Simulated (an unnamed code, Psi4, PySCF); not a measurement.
C₂H₇Cl₂NSi₂, singlet, geometry from GFN2-xTB, atoms displaced at random by about 0.08 Å a coordinate. Base run: HF/STO-3G, gradient run with PySCF.

The PySCF input:
```python
from pyscf import gto, scf

mol = gto.M(
    atom='''
Si    1.364774    0.066500    0.057928
Cl    2.486711   -1.808551   -0.712170
Cl    2.117519    0.479389    1.833177
C    -0.288467   -0.154589   -0.113645
C    -1.208072    0.613782   -0.624297
Si   -3.182522    0.235794   -0.717575
N    -3.753597    1.951619   -0.646915
H     2.003520    0.990355   -0.940931
H    -0.773200   -1.049746    0.326264
H    -0.922797    1.400897   -1.108516
H    -3.618280   -0.220111   -1.876801
H    -3.498914   -0.666771    0.582476
H    -3.453184    2.440659    0.184335
H    -4.887061    2.082234   -0.670136
''',
    basis='sto-3g',
    charge=0,
    spin=0,
    verbose=4,
)

mf = scf.RHF(mol)
mf.kernel()
g = mf.nuc_grad_method()
grad = g.kernel()
```

Programs used: unnamed code, Psi4, PySCF; a row that names a program was run with it.

The coordinate followed is y of atom 1.

Variants of this job, named by their change:

```json
[
 {"change": "base", "dE/dx (Eh/bohr)": "0.026505", "net force (Eh/bohr)": "0.000000"},
 {"change": "finite difference step (bohr) = 0.2; conv_tol = 1e-11", "dE/dx (Eh/bohr)": "0.025861", "net force (Eh/bohr)": "-"},
 {"change": "density fitting = on", "dE/dx (Eh/bohr)": "0.026516", "net force (Eh/bohr)": "0.000000"},
 {"change": "finite difference step (bohr) = 1e-3; conv_tol = 1e-11", "dE/dx (Eh/bohr)": "0.026505", "net force (Eh/bohr)": "-"},
 {"change": "finite difference step (bohr) = 0.01; conv_tol = 1e-11", "dE/dx (Eh/bohr)": "0.026503", "net force (Eh/bohr)": "-"},
 {"change": "conv_tol = 1e-4", "dE/dx (Eh/bohr)": "0.026533", "net force (Eh/bohr)": "0.000000"},
 {"change": "code = unnamed", "dE/dx (Eh/bohr)": "0.026507", "net force (Eh/bohr)": "0.000000"},
 {"change": "conv_tol = 1e-11", "dE/dx (Eh/bohr)": "0.026505", "net force (Eh/bohr)": "0.000000"},
 {"change": "code = psi4", "dE/dx (Eh/bohr)": "0.026516", "net force (Eh/bohr)": "0.000000"},
 {"change": "density fitting = on; auxbasis_response = off", "dE/dx (Eh/bohr)": "0.026560", "net force (Eh/bohr)": "0.002005"},
 {"change": "finite difference step (bohr) = 1e-4; conv_tol = 1e-11", "dE/dx (Eh/bohr)": "0.026505", "net force (Eh/bohr)": "-"},
 {"change": "conv_tol = 1e-6", "dE/dx (Eh/bohr)": "0.026509", "net force (Eh/bohr)": "0.000000"}
]
```

The net force is zero for an exact gradient.
